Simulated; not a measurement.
Relaxation of O2Si2 (start arrangement: planar ring, atoms in the order Si-O-Si-O). Method: PBE0-D3(BJ)/def2-TZVP, restricted as run.

Input:
```yaml
crystal:
  periodic: [false, false, false]
  atoms:
    - { symbol: Si, position_ang: [1.2494, 0.0, 0.0] }
    - { symbol: O, position_ang: [0.0, 1.2494, 0.0] }
    - { symbol: Si, position_ang: [-1.2494, 0.0, 0.0] }
    - { symbol: O, position_ang: [0.0, -1.2494, 0.0] }
basis:
  gaussian: { orbitals: def2-TZVP }
hamiltonian:
  xc: pbe0
  dispersion: d3bj
magnetization:
  spin_polarized: false
relax:
  f_tol: 0.004
  max_steps: 150
  escape_saddle: false
```

Output:

```
[...]
integrals: 0.05 GiB planned
838 factors; their error is unknown
mean field: 0.49 GiB planned
mean field evaluation 1: about -19832.2630 eV, gradient 7.7e1 eV
mean field evaluation 2: about -19751.8504 eV, gradient 1.8e2 eV
mean field evaluation 4: about -19842.4925 eV, gradient 3.0e0 eV
mean field evaluation 8: about -19842.5136 eV, gradient 2.6e-2 eV
mean field evaluation 16: about -19842.5894 eV, gradient 1.6e-5 eV
mean field -19842.58938244 eV, -729.2017100145 hartree, gradient 1.6e-5 eV, S^2 0.000000; 0 other end points of the search recorded, 0 dependent functions left out
the calculation of the forces begins
reference -19842.58940584 eV, -729.2017108743 hartree; 22, 22 occupied and 114, 114 virtual orbitals, 838 factors
relax step   1: F+E_penalty+E_count = -19842.68259748 eV  Δ(F+E_penalty+E_count) = +0.000e0 eV  max|allowed force component| = 2.728e0 eV/Å  Δτ_max = 0.0000 Å  (27 SCF iters, accepted)
these checks for a lower state are left out or cut short: starts, cluster_reference, orbital_swaps, neighbouring_geometries, increment
integrals: 0.05 GiB planned
838 factors; their error is unknown
mean field: 0.49 GiB planned
mean field -19842.78369104 eV, -729.2088507237 hartree, gradient 9.4e-6 eV, S^2 0.000000; 0 other end points of the search recorded, 0 dependent functions left out
the calculation of the forces begins
reference -19842.78371447 eV, -729.2088515849 hartree; 22, 22 occupied and 114, 114 virtual orbitals, 838 factors
relax step   2: F+E_penalty+E_count = -19842.87698306 eV  Δ(F+E_penalty+E_count) = -1.944e-1 eV  max|allowed force component| = 1.578e0 eV/Å  Δτ_max = 0.0493 Å  (30 SCF iters, accepted)
these checks for a lower state are left out or cut short: starts, cluster_reference, orbital_swaps, neighbouring_geometries, increment
integrals: 0.05 GiB planned
838 factors; their error is unknown
mean field: 0.49 GiB planned
mean field evaluation 32: about -19842.8729 eV, gradient 1.0e-5 eV
mean field -19842.87292362 eV, -729.2121299607 hartree, gradient 1.0e-5 eV, S^2 0.000000; 0 other end points of the search recorded, 0 dependent functions left out
the calculation of the forces begins
reference -19842.87294701 eV, -729.2121308202 hartree; 22, 22 occupied and 114, 114 virtual orbitals, 838 factors
relax step   3: F+E_penalty+E_count = -19842.96619626 eV  Δ(F+E_penalty+E_count) = -8.921e-2 eV  max|allowed force component| = 2.554e-1 eV/Å  Δτ_max = 0.0344 Å  (30 SCF iters, accepted)
these checks for a lower state are left out or cut short: starts, cluster_reference, orbital_swaps, neighbouring_geometries, increment
integrals: 0.05 GiB planned
838 factors; their error is unknown
mean field: 0.49 GiB planned
mean field -19842.87460681 eV, -729.2121918167 hartree, gradient 1.7e-5 eV, S^2 0.000000; 0 other end points of the search recorded, 0 dependent functions left out
the calculation of the forces begins
reference -19842.87463019 eV, -729.2121926758 hartree; 22, 22 occupied and 114, 114 virtual orbitals, 838 factors
relax step   4: F+E_penalty+E_count = -19842.96787457 eV  Δ(F+E_penalty+E_count) = -1.678e-3 eV  max|allowed force component| = 2.483e-2 eV/Å  Δτ_max = 0.0058 Å  (30 SCF iters, accepted)
these checks for a lower state are left out or cut short: starts, cluster_reference, orbital_swaps, neighbouring_geometries, increment
integrals: 0.05 GiB planned
838 factors; their error is unknown
mean field: 0.49 GiB planned
mean field -19842.87462293 eV, -729.2121924094 hartree, gradient 1.7e-5 eV, S^2 0.000000; 0 other end points of the search recorded, 0 dependent functions left out
the calculation of the forces begins
reference -19842.87464630 eV, -729.2121932681 hartree; 22, 22 occupied and 114, 114 virtual orbitals, 838 factors
relax step   5: F+E_penalty+E_count = -19842.96788607 eV  Δ(F+E_penalty+E_count) = -1.151e-5 eV  max|allowed force component| = 1.950e-2 eV/Å  Δτ_max = 0.0015 Å  (31 SCF iters, accepted)
these checks for a lower state are left out or cut short: starts, cluster_reference, orbital_swaps, neighbouring_geometries, increment
integrals: 0.05 GiB planned
838 factors; their error is unknown
mean field: 0.49 GiB planned
mean field -19842.87464022 eV, -729.2121930447 hartree, gradient 2.0e-5 eV, S^2 0.000000; 0 other end points of the search recorded, 0 dependent functions left out
the calculation of the forces begins
reference -19842.87466359 eV, -729.2121939036 hartree; 22, 22 occupied and 114, 114 virtual orbitals, 838 factors
relax step   6: F+E_penalty+E_count = -19842.96790540 eV  Δ(F+E_penalty+E_count) = -1.933e-5 eV  max|allowed force component| = 2.536e-5 eV/Å  Δτ_max = 0.0006 Å  (22 SCF iters, accepted)
integrals: 0.05 GiB planned
838 factors; their error is unknown
mean field: 0.49 GiB planned
mean field evaluation 64: about -19842.7978 eV, gradient 1.2e-1 eV
mean field -19842.87464022 eV, -729.2121930447 hartree, gradient 1.9e-5 eV, S^2 0.000000; 1 other end points of the search recorded, 0 dependent functions left out
the calculation of the forces begins
reference -19842.87466359 eV, -729.2121939036 hartree; 22, 22 occupied and 114, 114 virtual orbitals, 838 factors
Total energy: -19842.96792877 eV, -729.2156213356 hartree
Atom 0 at     1.220279     0.000000    -0.000000 Å, force     0.000016     0.000000    -0.000000 eV/Å
Atom 1 at     0.000000     1.172154     0.000000 Å, force     0.000000    -0.000025     0.000000 eV/Å
Atom 2 at    -1.220279     0.000000    -0.000000 Å, force    -0.000016     0.000000    -0.000000 eV/Å
Atom 3 at     0.000000    -1.172154     0.000000 Å, force    -0.000000     0.000025     0.000000 eV/Å
Dipole moment:    -0.000000    -0.000000    -0.000000 e Å
```

Vibrations at the relaxed geometry, end of the output:

```
these checks for a lower state are left out or cut short: stability, starts, cluster_reference, orbital_swaps, neighbouring_geometries, increment
integrals: 0.05 GiB planned
838 factors; their error is unknown
mean field: 0.49 GiB planned
mean field -19842.87458629 eV, -729.2121910627 hartree, gradient 1.3e-6 eV, S^2 0.000000; 0 other end points of the search recorded, 0 dependent functions left out
the calculation of the forces begins
reference -19842.87460966 eV, -729.2121919216 hartree; 22, 22 occupied and 114, 114 virtual orbitals, 838 factors
Total energy: -19842.96792877 eV, -729.2156213356 hartree
Atom 0 at     1.220279     0.000000     0.000000 Å, force     0.000017     0.000000    -0.000000 eV/Å
Atom 1 at     0.000000     1.172154     0.000000 Å, force    -0.000000    -0.000027     0.000000 eV/Å
Atom 2 at    -1.220279     0.000000     0.000000 Å, force    -0.000017     0.000000    -0.000000 eV/Å
Atom 3 at     0.000000    -1.172154     0.000000 Å, force    -0.000000     0.000027     0.000000 eV/Å
Dipole moment:    -0.000000     0.000000     0.000000 e Å
Vibrations: 224.90 555.28 576.27 792.70 825.22 863.02 cm⁻¹, zero-point energy 0.237888 eV
```

Outcome: the network of the start is kept, and the end is planar, 4 bonds (2 O with 2 neighbours, 2 Si with 2 neighbours); minimum. The multiplicity was held at 1; other spin states were not compared, and one may lie lower. Bonds are judged by distance (1.2 times the sum of covalent radii, 1.32 for bridging hydrogen, 1.5 where pieces are held stiffly; atoms across a flat four-ring of two O, N, S or halogen bridges, and doubly bridged s-block atoms, are not joined).
